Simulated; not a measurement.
System: sum formula TaO₂H₂, charge 0, multiplicity 4. The spin state was set by rule; other spins were not relaxed. SMILES: [OH][Ta][OH]

Atoms: Ta1, O2, H3, O4, H5. Bonds: Ta1-O2, Ta1-O4, O2-H3, O4-H5.

Optimised bond lengths (Å) and angles (degrees) at several levels: PBE0/def2-TZVP with the program; wB97X-V/def2-TZVP with the program; MP2/def2-TZVP with the program. Each optimisation started from a linear (D∞h) geometry and was held linear by symmetry, so the angles follow from that start and do not show that the linear form is a minimum against bending.

```json
[
 {"coordinate": "Ta1-O2", "PBE0/def2-TZVP": "(withheld)", "wB97X-V/def2-TZVP": "1.899", "MP2/def2-TZVP": "1.907"},
 {"coordinate": "O2-H3", "PBE0/def2-TZVP": "(withheld)", "wB97X-V/def2-TZVP": "0.952", "MP2/def2-TZVP": "0.956"},
 {"coordinate": "O2-Ta1-O4", "PBE0/def2-TZVP": "180.0", "wB97X-V/def2-TZVP": "180.0", "MP2/def2-TZVP": "180.0"},
 {"coordinate": "Ta1-O2-H3", "PBE0/def2-TZVP": "180.0", "wB97X-V/def2-TZVP": "180.0", "MP2/def2-TZVP": "180.0"}
]
```

Complete the blanks.


- Ta1-O2, PBE0/def2-TZVP: 1.890
- O2-H3, PBE0/def2-TZVP: 0.951
